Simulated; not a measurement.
F6+, 3 electrons, occupied as 1s1.75 2s1 3s0.25 (fractional occupations, a model configuration). Method: scalar-relativistic Kohn-Sham, BP86, spin-unpolarised, spherical densities, point nucleus; without spin polarisation the odd electron is poorly described; computed with a radial shooting solver on a logarithmic mesh with Libxc functionals.

Unscreened Slater integrals over Kohn-Sham orbitals (eV). Empty in this configuration: 2p.

F0(3s,3s): 13.316
F0(3s,2s): 16.981
G0(3s,2s): 1.4177
F0(3s,1s): 19.803
G0(3s,1s): 0.97907
F0(3s,2p): 17.324
G1(3s,2p): 1.8045
F0(2s,2s): 32.230
F0(2s,1s): 45.042
G0(2s,1s): 4.2516
F0(2s,2p): 34.003
G1(2s,2p): 19.750
F0(1s,1s): 147.85
F0(1s,2p): 49.935
G1(1s,2p): 8.3889
F0(2p,2p): 36.750
F2(2p,2p): 17.582

The run behind this took 0.07 s on one thread (processor not recorded).
